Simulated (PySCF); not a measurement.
Level of theory: PySCF with PBE-D3(BJ)/def2-TZVP // PBE0-D3(BJ)/def2-SVP. Gas-phase values, no solvent. One relaxed conformer stands for a flexible species; it need not be the lowest. Excitations are Tamm–Dancoff values on a coarser integration grid. The basis has no diffuse functions, so Rydberg states are missing or too high.

Reference species: [Al(Cl)3(CH3CN)] (neutral, multiplicity 1).

The S1–T1 gap (TDA) is 0.03 eV and the S1 excitation (TDA) comes out as 4.25 eV.

Changed species: [Al(Cl)3(O(CH3)2)] (adduct with O(CH3)2; the reference has adduct with CH3CN).

Question: Give the shifts of the S1–T1 gap (TDA) and S1 excitation (TDA).

Answer: the S1–T1 gap (TDA) rises by 0.07 eV, to 0.10 eV; the S1 excitation (TDA) increases by 2.19 eV, to 6.44 eV.
